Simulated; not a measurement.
The numbers below are computed, except where a source is named.
Species: Db. Configuration: [Rn] 5f14 6d3 7s2.

Level of theory: Dirac Kohn-Sham, exchange-only LDA, spin-unpolarised, spherical densities, point nucleus; open shells fill j = l - 1/2 first (a radial shooting solver on a logarithmic mesh with Libxc functionals).

Energy parts (hartree):
| part | energy |
|---|---|
| total | -39762.2138 |
| kinetic | 53850.4913 |
| electron-nucleus | -107504.1342 |
| Hartree | 14478.8474 |
| exchange | -587.4182 |

Orbitals (lengths in bohr, moments of r in powers of bohr; <r^-3> diverges for s and p1/2; r(90%) holds 90 % of the orbital's charge):
orbital,occ.,eigenvalue (hartree),r(90%),<r^2>,<r^-3>
1s1/2,2,-5942.136,0.0208,0.0001744,-
2s1/2,2,-1170.707,0.0727,0.002512,-
2p1/2,2,-1132.536,0.0621,0.001672,-
2p3/2,4,-853.7843,0.0784,0.002826,57720
3s1/2,2,-307.3721,0.177,0.01645,-
3p1/2,2,-290.2428,0.169,0.01457,-
3p3/2,4,-223.8222,0.199,0.02057,15200
3d3/2,4,-198.5862,0.177,0.01517,2741
3d5/2,6,-186.3972,0.185,0.01672,1928
4s1/2,2,-84.16088,0.368,0.07453,-
4p1/2,2,-76.20755,0.367,0.07318,-
4p3/2,4,-57.77737,0.424,0.09820,4306
4d3/2,4,-45.76546,0.423,0.09444,750.6
4d5/2,6,-42.61172,0.439,0.1018,510.4
4f5/2,6,-26.77640,0.426,0.08969,135.5
4f7/2,8,-25.87558,0.433,0.09300,124.2
5s1/2,2,-20.12976,0.725,0.2966,-
5p1/2,2,-16.76198,0.750,0.3133,-
5p3/2,4,-11.74941,0.869,0.4208,1162
5d3/2,4,-6.96264,0.956,0.4945,177.2
5d5/2,6,-6.23582,0.996,0.5367,117.7
5f5/2,6,-0.83541,1.39,0.9514,19.28
5f7/2,8,-0.71313,1.44,1.015,17.13
6s1/2,2,-3.00705,1.58,1.381,-
6p1/2,2,-1.94738,1.76,1.680,-
6p3/2,4,-1.11456,2.18,2.536,175.9
6d3/2,3,-0.08692,4.07,7.775,10.26
6d5/2,0,-0.04875,4.75,10.35,5.664
7s1/2,2,-0.19796,4.73,11.59,-

The highest occupied level is 6d3/2 at -2.365 eV. For comparison, the ionisation energy in NIST's Atomic Spectra Database is 6.8 eV (theoretical). In exact Kohn-Sham theory the highest level is minus the ionisation energy, but local and semilocal functionals leave it too shallow, through self-interaction and a potential that decays too fast; potentials with the right tail come closer. Summed over all electrons, <r^2> = 88.00 bohr^2, which gives a Langevin (diamagnetic) susceptibility term of -69.7 x 10^-6 cm^3/mol. The density falls to 0.001 e/bohr^3 at r = 4.92 bohr.

Beside tabulated values, note that spin-unpolarised runs miss the spin-polarisation part of the exchange energy of open shells.

The calculation behind this took 0.24 s on one thread (processor not recorded).
